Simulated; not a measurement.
Initial-state core-level shifts of the berkelium ion Bk3+ when its valence configuration changes from [Rn] 5f8. Method: Dirac Kohn-Sham, LDA (Slater exchange, Perdew-Wang correlation), spin-unpolarised, spherical densities, finite nucleus; open shells fill j = l - 1/2 first; Fermi nuclear charge, rms radius 5.82 fm (estimated from 0.836 A^(1/3) + 0.57 fm); computed with a radial shooting solver on a logarithmic mesh with Libxc functionals. Shifts are changes of the shell-averaged eigenvalues in eV (positive: less bound); the change of the density at the nucleus, which sets a Mossbauer isomer shift, is in e/bohr^3, on a base of 9.411e+06.

\begin{tabular}{lrrrrr}
valence & 1s & 2s & 3d & 4s & density at nucleus \\ \hline
5f7.5 7p0.5 & -4.023 & -4.209 & -4.381 & -4.362 & +112.3 \\
5f7.5 7s0.5 & -3.559 & -3.743 & -3.915 & -3.894 & +305.6 \\
5f7 6d1 & -5.093 & -5.376 & -5.771 & -5.745 & +156.0 \\
5f5.5 6d2 7p0.5 & -15.009 & -15.850 & -16.925 & -16.782 & +465.3 \\
5f7 6d0.5 7s0.5 & -6.169 & -6.502 & -6.879 & -6.841 & +391.6 \\
5f6 6d1 7s1 & -12.741 & -13.452 & -14.262 & -14.156 & +832.5 \\
5f6 7s2 & -15.065 & -15.891 & -16.661 & -16.519 & +1378.1 \\
5f6 6d0.5 7s1 7p0.5 & -14.342 & -15.113 & -15.906 & -15.784 & +888.1 \\
5f4 6d2.5 7s1 7p0.5 & -26.668 & -28.232 & -30.084 & -29.682 & +1349.7 \\
\end{tabular}

Run times: 10 timed runs behind this took 0.18 to 0.21 s of wall time each (median 0.2 s), on one thread (processor not recorded).
